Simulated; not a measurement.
Reactions of C2H6SiZn, SMILES `C=[CH][Zn][SiH3]`.

Calculated with an electronic-structure code (gas phase, PBE0-D4/def2-TZVP geometries, no zero-point term in ΔE). CCSD(T)/CBS adds triple-zeta CCSD(T) − MP2 to the extrapolated MP2 energy (def2 sets, frozen cores). This one scheme is used for every species. def2 core potentials past Kr. For In outer-core shells are correlated without core-valence functions, which leaves a few kJ/mol of doubt a bond. Scalar relativity is left out up to krypton. One conformer a species, not always the lowest.

Q: Order these by ΔE at CCSD(T)/CBS, lowest first. (An estimate is asked.)
A. `C=[CH][Zn][SiH3]` → `C=[CH][ZnH]` + `[SiH2]`
B. `C=[CH][Zn][SiH3]` + `C=C` → `C=[CH][Zn][CH]=C` + SiH₄
C. `C=[CH][Zn][SiH3]` + `OC1C[SiH2]1` → `[OH][Zn][SiH3]` + `C=CC1C[SiH2]1`
D. `C=[CH][Zn][SiH3]` + `BF` → `[BH2][Zn][SiH3]` + `C=CF`
E. `C=[CH][Zn][SiH3]` + `[CH3][In]([CH3])[OH]` → `[CH3][In]([CH3])[O][SiH3]` + `C=[CH][ZnH]`
F. `C=[CH][Zn][SiH3]` → `C1[CH2][Zn][SiH2]1`
G. `C=[CH][Zn][SiH3]` + `C=CB(C)BCl` → `CB([SiH3])BCl` + `C=[CH][Zn][CH]=C`
H. `C=[CH][Zn][SiH3]` + `O[SiH3]` → `O[SiH2][Zn][SiH3]` + `C=C`

A: C (-1.57 eV), E (-0.88 eV), H (-0.19 eV), B (+0.38 eV), F (+0.51 eV), G (+0.69 eV), D (+2.40 eV), A (+2.73 eV).

Largest T1 diagnostic: 0.017, for `C1[CH2][Zn][SiH2]1`.

Wall times of runs on species here: PBE0-D4/def2-TZVP vibrational analysis (15 runs), 0.9 s to 3.4 min each. They ran on 2 to 4 threads of various AMD EPYC, Arm Neoverse and Intel Xeon processors (where recorded), plus one NVIDIA H100 GPU for one of the runs. Some shared hosts and GPUs; development build.
